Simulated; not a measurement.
Reactions of CH7BSeSi, SMILES `C[Se]B[SiH3]`.

Computed with an electronic-structure code on PBE0-D4/def2-TZVP structures; ΔE is electronic, products minus reactants. CBS: MP2 limit from def2 TZ/QZ plus the TZ coupled-cluster correction, frozen cores. This one scheme is used for every species. Elements past krypton have def2 core potentials. For Se, Sn outer-core shells are correlated without core-valence functions, which leaves a few kJ/mol of doubt a bond. Scalar relativity is left out up to krypton. Each species was taken in one conformer, which may not be the lowest.

(1) Order these by ΔE at CCSD(T)/CBS, lowest first. (Best estimate.)
A. `C[Se]B[SiH3]` + `[OH][Sn][F]` → `[F][Sn][O][SiH3]` + `B[Se]C`
B. `C[Se]B[SiH3]` + `OCF` → `FCOB[SiH3]` + `C[SeH]`
C. `C[Se]B[SiH3]` + `F[SiH2]P` → `F[SiH2]P[SiH3]` + `B[Se]C`
D. `C[Se]B[SiH3]` + HCl → `[SiH3]BCl` + `C[SeH]`
E. `C[Se]B[SiH3]` + `N=C(N)[SeH]` → `N=C(N)[Se][SiH3]` + `B[Se]C`

Largest T1 diagnostic: 0.018, for `[OH][Sn][F]`.

Answers

(1) A (-28.3 kcal/mol), E (-16.8 kcal/mol), C (-8.3 kcal/mol), B (-3.1 kcal/mol), D (+4.7 kcal/mol).

Wall-clock times of runs on species here: PBE0-D4/def2-TZVP vibrational analysis (11 runs), 1.5 s to 3.6 min each. They ran on 2 to 4 threads of various AMD EPYC and Arm Neoverse processors (where recorded). Some shared hosts; development build.
